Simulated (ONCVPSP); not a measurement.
## Cutoff test, actinium, ONCV

Ac (Z = 89), optimised norm-conserving Vanderbilt (ONCV), made with ONCVPSP 4.0.1 (PBE, scalar-relativistic). Core [Xe] 4f14 5d10, reference 6s2 6p6 6d1 7s1.75 7p0.25. Waves: 6s+7s: rc 2.75 bohr, ncon 4, nbas 8, qcut 3.6 1/bohr, 2 projectors; 6p+7p: rc 2.80 bohr, ncon 4, nbas 8, qcut 6.2 1/bohr, 2 projectors; 6d: rc 2.75 bohr, ncon 3, nbas 8, qcut 6.1 1/bohr, local; f scattering state at 0.17 Ha: rc 4.00 bohr, ncon 4, nbas 9, qcut 2.6 1/bohr, 2 projectors, debl 0.4 Ha. Local part: the d channel. Core correction: Teter function, fcfact 1.75, rcfact 1.7.

In the f channel the program set the typed energies aside and used -0.010, 0.390 Ha.

Task: For each optimised wave give the share of its norm inside rc, the residual kinetic energy above qcut (Ha) and the cutoffs (Ha) for errors of 10, 1, 0.1 and 0.01 mHa per electron.

Result:

```csv
wave,norm inside rc,residual KE,10 mHa,1 mHa,0.1 mHa,0.01 mHa
6s,0.975,7.6e-05,1.9,4.7,6.5,21.6
7s,0.112,1.7e-04,1.7,4.9,7.8,26.4
6p,0.893,9.0e-09,6.1,9.5,12.0,14.0
7p,0.036,1.0e-09,2.1,6.9,10.4,12.9
6d,0.354,9.8e-10,2.6,4.5,9.8,12.3
f projector 1,0.906,6.2e-02,12.9,21.8,30.2,not reached
f projector 2,0.180,7.9e-02,5.9,21.7,26.7,32.3
```

The occupied waves need 9.5 Ha and 12 Ha for 1 and 0.1 mHa.

Timing: the ONCVPSP run behind this needed 7.3 s on one thread (processor not recorded).
